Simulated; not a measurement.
`C[Si](C)(N)F`, charge 0, multiplicity 1.

Task: Give a relaxed structure at PBE0-D4/def2-TZVP (the Gaussian-basis code of the program). (Estimate.)

Result: The calculation gave: 
Z-matrix (Å, degrees):
```
C
Si 1 1.856
H 1 1.093 2 111.0
H 1 1.092 2 111.1 3 -120.2
H 1 1.093 2 110.7 3 119.3
C 2 1.856 1 114.8 3 179.0
N 2 1.707 1 108.9 3 56.6
F 2 1.615 1 106.0 3 -64.4
H 6 1.093 2 110.9 1 -178.9
H 6 1.092 2 111.1 1 -58.7
H 6 1.092 2 110.7 1 61.8
H 7 1.007 2 120.9 1 -43.3
H 7 1.007 2 120.9 1 169.1
```
Point group Cs.
This is one stationary point; other conformers may exist.

Wall time of a run on this molecule: PBE0-D4/def2-TZVP vibrational analysis, 2.5 min. It ran on 4 threads of Intel Xeon at 2.8 GHz. Shared host; development build.
